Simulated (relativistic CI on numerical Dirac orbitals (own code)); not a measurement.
## Ra⁶⁰⁺: sensitivity of the levels to the model

Base calculation: Dirac-Coulomb-Breit CI, KLI orbitals optimised for each configuration, model QED (radiative potential, 1s self-energy scaled to tabulated hydrogen-like ionisation energies), unscaled Slater integrals.

CI space (outside the closed core [Ne]): 3s²3p⁶3d¹⁰, 3s²3p⁶3d⁹4s, 3s²3p⁶3d⁹4p, 3s²3p⁶3d⁹4d, 3s²3p⁵3d¹⁰4s, 3s²3p⁶3d⁹4f, 3s²3p⁵3d¹⁰4p, 3s²3p⁶3d⁸4s², 3s²3p⁵3d¹⁰4d, 3s²3p⁶3d⁸4s4p, 3s3p⁶3d¹⁰4s, 3s²3p⁶3d⁹5s, 3s²3p⁵3d¹⁰4f, 3s²3p⁶3d⁸4p², 3s²3p⁶3d⁸4s4d, 3s²3p⁶3d⁹5p. Levels of other configurations are missing.

Variants: (1) P86 correlation estimate. Shifts of the energy above 3s²3p⁶3d¹⁰ ¹S0, in eV, for the lowest level and the first level of each name with at least 55 % of one term (blank where a level changes its place among those of its configuration and J or its character, or is not in the variant):

```
            Level     Base   Δ(1)
   3s²3p⁶3d¹⁰ ¹S0     0.00   0.00
  3s²3p⁶3d⁹4s ³D3  2427.55  +1.77
  3s²3p⁶3d⁹4s ¹D2  2430.05  +1.77
  3s²3p⁶3d⁹4s ³D1  2580.80  +1.77
  3s²3p⁶3d⁹4s ³D2  2582.28  +1.77
 3s²3p⁶3d⁹4p ³F°2  2713.53  +1.85
 3s²3p⁶3d⁹4p ³F°4  2818.44  +1.85
 3s²3p⁶3d⁹4p ¹P°1  2822.30  +1.85
 3s²3p⁶3d⁹4p ³D°3  2825.12  +1.85
 3s²3p⁶3d⁹4p ³P°0  2967.81  +1.85
  3s²3p⁶3d⁹4d ¹P1  3062.78  +1.94
  3s²3p⁶3d⁹4d ³G5  3064.91  +1.94
  3s²3p⁶3d⁹4d ³D3  3070.28  +1.94
3s²3p⁵3d¹⁰4s ³P°2  3071.75  +2.11
  3s²3p⁶3d⁹4d ³F4  3072.69  +1.94
3s²3p⁵3d¹⁰4s ¹P°1  3076.11  +2.11
  3s²3p⁶3d⁹4d ³P0  3100.06  +1.94
  3s²3p⁶3d⁹4d ³G3  3165.07  +1.94
  3s²3p⁶3d⁹4d ³F2  3172.41  +1.95
  3s²3p⁶3d⁹4d ¹S0  3216.71  +1.95
 3s²3p⁶3d⁹4f ³P°0  3257.90  +1.26
 3s²3p⁶3d⁹4f ³P°1  3262.40  +1.26
```

At this charge energies of transitions that change n are usually good to better than 1 %, and those within a shell (Δn = 0) to a few per cent.

Ionisation energy from the two ground configurations alone: base 6564.62 eV; P86 correlation estimate 6566.94 eV. The NIST ASD value (theoretical) is 6565 eV.

LS names give the leading component of a level, which can be under half, so a name can repeat, a term be missing and a line seem to break the LS rules.

Two timed runs behind this needed 0.68 s of wall time each, on one thread (processor not recorded).
